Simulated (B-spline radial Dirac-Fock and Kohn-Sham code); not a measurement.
**X-ray lines that fill the L3 vacancy in Pa⁷⁺**

System: protactinium as Pa⁷⁺, configuration [Xe] 4f14 5d10 6s2 6p4.

Model: independent-particle radiative and Coulomb Auger rates from relativistic LDA hole-state orbitals, with Dirac-Fock energies. Program: a B-spline atomic structure program.

```
 line  multipole  energy (eV)  rate (s⁻¹)  share (%)
   Lℓ         E1      11357.9    2.31e+14       4.47
L3-M2         E2      11719.1    2.95e+12     0.0571
L3-M3         E2      12549.5    2.68e+12     0.0518
  Lα2         E1      13119.8    3.97e+14       7.69
  Lα1         E1      13286.9    3.49e+15       67.6
  Lβ6         E1      15338.9    5.92e+13       1.15
 Lβ15         E1      15979.2    7.86e+13       1.52
  Lβ2         E1      16019.3    7.20e+14       13.9
L3-N7         E2      16373.4    5.48e+12      0.106
  Lβ7         E1      16420.0    1.51e+13      0.293
L3-O4         E1      16634.9    1.53e+13      0.296
  Lβ5         E1      16642.6    1.41e+14       2.73
L3-P1         E1      16697.2    3.70e+12     0.0716
```

The listed lines hold 99.9 % of the radiative rate. The radiative width is 3.40 eV in the length form and 3.45 eV in the velocity form; the two differ because the transition energies are not eigenvalue differences of the potential that gave the orbitals.

Values without a named source are computed, but for edge energies of neutral atoms, which are taken from tables.
